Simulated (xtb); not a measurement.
Intended: C4H9NO, singlet, at a GFN2-xTB geometry, GFN2-xTB with ALPB(water) in xtb.

Here is a job for xtb.
```
$ xtb mol.xyz --gfn 2 --alpb water --json

# file mol.xyz
15

C     -1.67732196    -0.50074772    -0.65125544
N     -0.57422778    -0.00792134     0.14175086
C     -0.86869143     0.33280828     1.51208061
C      0.67424499    -0.00386145    -0.38905005
C      1.78455202     0.44966916     0.53412904
O      0.88585823    -0.33651426    -1.53961564
H     -2.44944444     0.26546260    -0.74932265
H     -1.29193779    -0.75297076    -1.63723256
H     -2.11223673    -1.39244003    -0.19336541
H     -0.34513720     1.23939610     1.81400081
H     -0.59346284    -0.47578459     2.19769932
H     -1.93881019     0.51078421     1.60496050
H      2.72960926     0.32720761     0.01256754
H      1.66052237     1.49927813     0.79283406
H      1.79692460    -0.14057928     1.44710246

# file .CHRG
1
```

The log (banner, timings and long lists left out):

```
   ID    Z sym.   atoms
    1    6 C      1, 3-5
    2    7 N      2
    3    8 O      6
    4    1 H      7-15

           -------------------------------------------------
          |                Calculation Setup                |
           -------------------------------------------------

           -------------------------------------------------
          |                 G F N 2 - x T B                 |
           -------------------------------------------------

      * Solvation model:               ALPB
        Solvent                        water
        Parameter file                 internal GFN2-xTB/ALPB
        Dielectric constant                8.0200E+01
        Reference state                gsolv [1 M gas/solution]
        Free energy shift                  1.0808E-03 Eh       6.7819E-01 kcal/mol
        Temperature                        2.9815E+02 K
        Density                            1.0000E+00 kg/L
        Solvent mass                       1.8000E+01 g/mol
        Interaction kernel             P16
        Born radius scaling (c1)           1.4744E+00
        Born radii integrator          GBOBC
        Born offset                        0.0000E+00 a0       0.0000E+00 AA
        H-bond correction              true
        Ion screening                  false
        Surface tension                    1.0000E-05 Eh       1.5569E+01 dyn/cm
        Grid points                               230 per atom

          ...................................................
          :                      SETUP                      :
          :.................................................:
          :  # basis functions                  33          :
          :  # atomic orbitals                  33          :
          :  # shells                           21          :
          :  # electrons                        35          :
          :  max. iterations                   250          :
          :  Hamiltonian                  GFN2-xTB          :
          :  restarted?                      false          :
          :  GBSA solvation                   true          :
          :  PC potential                    false          :
          :  electronic temp.          300.0000000     K    :
          :  accuracy                    1.0000000          :
          :  -> integral cutoff          0.2500000E+02      :
          :  -> integral neglect         0.1000000E-07      :
[...]
         :: total energy             -19.749430112306 Eh    ::
[...]

 Mol. C6AA /au·bohr⁶  :       1492.744838
 Mol. C8AA /au·bohr⁸  :      32732.517642
 Mol. α(0) /au        :         57.558286

Wiberg/Mayer (AO) data.
largest (>0.10) Wiberg bond orders for each atom

 ---------------------------------------------------------------------------
     #   Z sym  total        # sym  WBO       # sym  WBO       # sym  WBO
 ---------------------------------------------------------------------------
     1   6 C    3.910 --     2 N    1.102     8 H    0.962     7 H    0.870
                             9 H    0.863
     2   7 N    3.619 --     4 C    1.154     1 C    1.102     3 C    1.097
                             6 O    0.118
     3   6 C    3.902 --     2 N    1.097    12 H    0.946    10 H    0.911
                            11 H    0.844
     4   6 C    3.918 --     6 O    1.691     2 N    1.154     5 C    1.003
     5   6 C    3.962 --     4 C    1.003    13 H    0.977    15 H    0.946
                            14 H    0.935
     6   8 O    2.020 --     4 C    1.691     2 N    0.118
     7   1 H    0.953 --     1 C    0.870
     8   1 H    0.982 --     1 C    0.962
     9   1 H    0.950 --     1 C    0.863
    10   1 H    0.967 --     3 C    0.911
    11   1 H    0.945 --     3 C    0.844
    12   1 H    0.971 --     3 C    0.946
    13   1 H    0.991 --     5 C    0.977
    14   1 H    0.983 --     5 C    0.935
    15   1 H    0.982 --     5 C    0.946
 ---------------------------------------------------------------------------

Topologies differ in total number of bonds
Writing topology from bond orders to xtbtopo.mol

molecular dipole:
                 x           y           z       tot (Debye)
 q only:       -2.079       0.252       2.256
   full:       -2.034       0.255       2.257       7.751
molecular quadrupole (traceless):
                xx          xy          yy          xz          yz          zz
 q only:        7.311       3.701      -5.085       3.451       1.355      -2.227
  q+dip:        7.129       3.399      -3.521       3.449       0.252      -3.608
   full:        6.763       3.393      -3.116       3.708       0.163      -3.647

           -------------------------------------------------
          | TOTAL ENERGY              -19.749430112306 Eh   |
          | GRADIENT NORM               0.073314378564 Eh/α |
          | HOMO-LUMO GAP               4.994846094889 eV   |
           -------------------------------------------------

normal termination of xtb
```

Problem. What went wrong, and how is it mended?

Solution. A .CHRG file left from another job sets the charge, as no --chrg was typed. The run ends without an error, but with the wrong result: -19.74943 Eh against -20.16413 Eh for the correct input (260.2 kcal/mol). The sign: the setup block counts 35 electrons, an odd number that no singlet can have; the radical cation was computed. The gradient norm is 0.073 Eh/bohr in place of 0.039 Eh/bohr, while the gap, 4.99 eV in place of 4.94 eV, gives no warning. Mend: delete the file or type --chrg.
```diff
-$ xtb mol.xyz --gfn 2 --alpb water --json
+$ xtb mol.xyz --gfn 2 --chrg 0 --uhf 0 --alpb water --json
-# file .CHRG
-1
-
```
